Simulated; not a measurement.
Results of a calculation; reference values are marked as such.
Correlation energies from several functionals, in hartree. Species: Tb4+ [Xe] 4f7; Fe3+ [Ar] 3d5; As [Ar] 3d10 4s2 4p3; Lr3+ [Rn] 5f14; La3+ [Xe]. Level of theory: non-relativistic Kohn-Sham, PBE, spin-polarised, spherical densities, point nucleus (a radial shooting solver on a logarithmic mesh with Libxc functionals). Every spin shell is full or empty, so the densities are truly spherical. Functionals are evaluated on that one density, not self-consistently.

\begin{tabular}{lrrrrr}
functional & Tb4+ & Fe3+ & As & Lr3+ & La3+ \\ \hline
PW92 & -6.2281 & -2.0229 & -2.9270 & -10.980 & -5.3514 \\
VWN5 & -6.2547 & -2.0332 & -2.9411 & -11.023 & -5.3741 \\
PZ & -6.2208 & -2.0109 & -2.9214 & -10.994 & -5.3522 \\
Wigner & -3.2331 & -1.1359 & -1.6709 & -5.4642 & -2.9084 \\
PBEsol & -3.9917 & -1.1810 & -1.7847 & -7.3619 & -3.3904 \\
LYP & -3.2438 & -1.0527 & -1.5567 & -5.6298 & -2.8131 \\
P86 & -4.0029 & -1.1618 & -1.7725 & -7.4004 & -3.4055 \\
AM05 & -5.8395 & -1.8581 & -2.7020 & -10.408 & -4.9964 \\
TPSS & -3.5471 & -1.0304 & -1.5608 & -6.6163 & -3.0036 \\
B95 & -4.4081 & -1.2262 & -1.8590 & -8.2989 & -3.7037 \\
Tao-Mo & -3.4516 & -0.96922 & -1.4861 & -6.5038 & -2.9057 \\
\end{tabular}

Cost: 5 timed runs behind this took 0.22 to 0.5 s of wall time each (median 0.31 s), on one thread (processor not recorded).
